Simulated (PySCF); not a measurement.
# Finite-field polarisability of K⁺ (potassium, charge +1)

[Ar], closed-shell 1S. All numbers are calculated (PySCF 2.14, the spin-free X2C one-electron Hamiltonian (Gaussian nucleus), in x2c-QZVPPall with one added diffuse shell each of s, p, d, f type (12s8p5d4f, 89 functions)). Frozen: [Ne]. Energy changes in a uniform field (μhartree):

```csv
axis,F (au),HF,MP2,CCSD,CCSD(T)
x,0.0061,-100.088,-101.668,-101.504,-101.690
x,0.0122,-400.421,-406.749,-406.093,-406.840
```

Task: Derive α along x at CCSD(T) from the two fields.

Result: With ΔE = −αF²/2 − γF⁴/24, α = −(16 ΔE(F) − ΔE(2F))/(6F²) = 5.465 bohr³.

Task: And the mean polarisability at each level?

Result: HF 5.379, MP2 5.464, CCSD 5.455, CCSD(T) 5.465 bohr³.
